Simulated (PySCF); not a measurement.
C₃H₁₂GaN, charge +1, doublet, at a GFN2-xTB geometry (such geometries of metal compounds can be far from the true shape) (a state made from the parent by changing its charge; the spin is typed, not shown lowest), with bond 3-2 at 1.4 times its length; CASSCF(7,5)/STO-3G (PySCF).

PySCF was given this input:
```python
from pyscf import gto, scf, mcscf
import numpy

mol = gto.Mole()
mol.atom = '''
    Ga   -0.217971   -0.000128    0.042280
    C     0.246726    2.078147    0.134112
    H     1.726274    2.261639    0.442583
    H    -0.380385    2.521781    0.904401
    H    -0.017403    2.452411   -0.853554
    C     0.608692   -0.376367    1.971089
    H     1.613306    0.035494    2.030702
    H     0.602609   -1.461875    2.054628
    H    -0.054282    0.079166    2.703522
    C    -1.785905   -0.900562   -0.849853
    H    -2.725720   -0.631888   -0.361090
    H    -1.686594   -1.989046   -0.804767
    H    -1.859432   -0.603048   -1.900038
    N     1.470956   -0.701708   -1.227189
    H     1.498778   -1.722867   -1.258290
    H     2.397021   -0.390408   -0.929148
    H     1.351880   -0.390297   -2.193269
'''
mol.basis = 'sto-3g'
mol.charge = 1
mol.spin = 1
mol.verbose = 4
mol.build()

mf = scf.ROHF(mol)
mf.kernel()
mc = mcscf.CASSCF(mf, 5, 7)
mc.fix_spin_(ss=0.75)
mc.kernel()
occ = numpy.linalg.eigvalsh(mc.fcisolver.make_rdm1(mc.ci, mc.ncas, mc.nelecas))[::-1]
ss = mc.fcisolver.spin_square(mc.ci, mc.ncas, mc.nelecas)[0]
print('natural occupations', occ.round(4), ' <S^2>', round(ss, 4))
```

Question: What does PySCF print? Leave out banner, timings and long lists.

Answer: 
```
PySCF version 2.14.0

[INPUT] verbose = 4
[INPUT] num. atoms = 17
[INPUT] num. electrons = 67
[INPUT] charge = 1
[INPUT] spin (= nelec alpha-beta = 2S) = 1
[INPUT] symmetry False subgroup None
[INPUT] Mole.unit = angstrom
[INPUT] Symbol           X                Y                Z      unit          X                Y                Z       unit  Magmom
[...]
nuclear repulsion = 380.283893240823
number of shells = 32
number of NR pGTOs = 150
number of NR cGTOs = 50
basis = sto-3g
ecp = {}

******** <class 'pyscf.scf.rohf.ROHF'> ********
method = ROHF
initial guess = minao
damping factor = 0
level_shift factor = 0
DIIS = <class 'pyscf.scf.diis.CDIIS'>
diis_start_cycle = 1
diis_space = 8
diis_damp = 0
SCF conv_tol = 1e-09
SCF conv_tol_grad = None
SCF max_cycles = 50
direct_scf = True
direct_scf_tol = 1e-13
num. doubly occ = 33  num. singly occ = 1
Set gradient conv threshold to 3.16228e-05
init E= -2071.01263282396
[...]
cycle= 1 E= -2073.39153563985  delta_E= -2.38  |g|= 0.492  |ddm|= 3.09
[...]
cycle= 2 E= -2073.57600249562  delta_E= -0.184  |g|= 0.658  |ddm|= 1.45
[...]
cycle= 3 E= -2073.67172634097  delta_E= -0.0957  |g|= 0.221  |ddm|= 0.509
[...]
cycle= 4 E= -2073.72130296655  delta_E= -0.0496  |g|= 0.202  |ddm|= 0.569
[...]
cycle= 5 E= -2073.56891711486  delta_E= 0.152  |g|= 0.284  |ddm|= 0.987
[...]
cycle= 6 E= -2073.49669320818  delta_E= 0.0722  |g|= 0.36  |ddm|= 0.34
[...]
cycle= 7 E= -2073.48267399733  delta_E= 0.014  |g|= 0.347  |ddm|= 0.155
[...]
cycle= 8 E= -2073.49008752529  delta_E= -0.00741  |g|= 0.322  |ddm|= 0.0518
[...]
cycle= 9 E= -2073.49351990709  delta_E= -0.00343  |g|= 0.312  |ddm|= 0.0188
[...]
cycle= 10 E= -2073.49755746988  delta_E= -0.00404  |g|= 0.295  |ddm|= 0.0379
[...]
cycle= 11 E= -2073.49873780458  delta_E= -0.00118  |g|= 0.326  |ddm|= 0.122
[...]
cycle= 12 E= -2073.50669960444  delta_E= -0.00796  |g|= 0.274  |ddm|= 0.143
[...]
cycle= 13 E= -2073.60121777737  delta_E= -0.0945  |g|= 0.346  |ddm|= 0.879
[...]
cycle= 14 E= -2073.62510892855  delta_E= -0.0239  |g|= 0.416  |ddm|= 0.275
[...]
cycle= 15 E= -2073.60333795904  delta_E= 0.0218  |g|= 0.41  |ddm|= 0.183
[...]
cycle= 16 E= -2073.57349695036  delta_E= 0.0298  |g|= 0.533  |ddm|= 0.548
[...]
cycle= 17 E= -2073.57766172917  delta_E= -0.00416  |g|= 0.539  |ddm|= 0.168
[...]
cycle= 18 E= -2073.58107860004  delta_E= -0.00342  |g|= 0.507  |ddm|= 0.368
[...]
cycle= 19 E= -2073.58190419447  delta_E= -0.000826  |g|= 0.516  |ddm|= 0.208
[...]
[...]
SCF not converged.
CASCI E = -2073.73271221629  S^2 = 0.7500000
[...]
macro iter  40 ( 17 JK    4 micro), CASSCF E = -2073.74860786527  dE = -4.14572341e-05  S^2 = 0.7500000
               |grad[o]|=0.00191  |grad[c]|=0.0484  |ddm|=0.00249  |maxRot[o]|=0.0695
macro iter  41 ( 17 JK    4 micro), CASSCF E = -2073.74859928725  dE =  8.57801524e-06  S^2 = 0.7500000
               |grad[o]|=0.00189  |grad[c]|=0.0569  |ddm|=0.00203  |maxRot[o]|=0.0802
macro iter  42 ( 21 JK    4 micro), CASSCF E = -2073.74863762482  dE = -3.83375673e-05  S^2 = 0.7500000
               |grad[o]|=0.00184  |grad[c]|=0.000875  |ddm|=0.000211  |maxRot[o]|=0.0471
macro iter  43 ( 17 JK    4 micro), CASSCF E = -2073.74866977770  dE = -3.21528814e-05  S^2 = 0.7500000
               |grad[o]|=0.00182  |grad[c]|=0.00869  |ddm|=0.000498  |maxRot[o]|=0.038
macro iter  44 ( 17 JK    4 micro), CASSCF E = -2073.74865298302  dE =  1.67946828e-05  S^2 = 0.7500000
               |grad[o]|=0.00169  |grad[c]|=0.0252  |ddm|=0.000794  |maxRot[o]|=0.0746
macro iter  45 ( 21 JK    4 micro), CASSCF E = -2073.74868819217  dE = -3.52091565e-05  S^2 = 0.7500000
               |grad[o]|=0.00179  |grad[c]|=0.000801  |ddm|=0.000158  |maxRot[o]|=0.0353
macro iter  46 ( 12 JK    3 micro), CASSCF E = -2073.74874716226  dE = -5.89700908e-05  S^2 = 0.7500000
               |grad[o]|=0.00174  |grad[c]|=0.00683  |ddm|=0.0011  |maxRot[o]|=0.0604
macro iter  47 ( 12 JK    3 micro), CASSCF E = -2073.74879267530  dE = -4.55130353e-05  S^2 = 0.7500000
               |grad[o]|=0.00168  |grad[c]|=0.0124  |ddm|=0.00084  |maxRot[o]|=0.0557
macro iter  48 ( 12 JK    3 micro), CASSCF E = -2073.74886726529  dE = -7.45899947e-05  S^2 = 0.7500000
               |grad[o]|=0.00173  |grad[c]|=0.0187  |ddm|=0.00149  |maxRot[o]|=0.0893
macro iter  49 ( 12 JK    3 micro), CASSCF E = -2073.74896656012  dE = -9.92948276e-05  S^2 = 0.7500000
               |grad[o]|=0.00175  |grad[c]|=0.0227  |ddm|=0.00262  |maxRot[o]|=0.133
macro iter  50 (  7 JK    2 micro), CASSCF E = -2073.74904884249  dE = -8.22823677e-05  S^2 = 0.7500000
               |grad[o]|=0.00159  |grad[c]|=0.00273  |ddm|=0.00121  |maxRot[o]|=0.0667
1-step CASSCF not converged,  50 macro (721 JK 163 micro) steps
CASSCF canonicalization
Density matrix diagonal elements [1.98427008 1.99801224 1.99871459 1.00167552 0.01732757]
CASSCF energy = -2073.74904884249
CASCI E = -2073.74904884249  E(CI) = -22.0191312432739  S^2 = 0.7500000
natural occupations [2.     1.9986 1.9847 1.     0.0167]  <S^2> 0.75
```

Convergence was not reached.
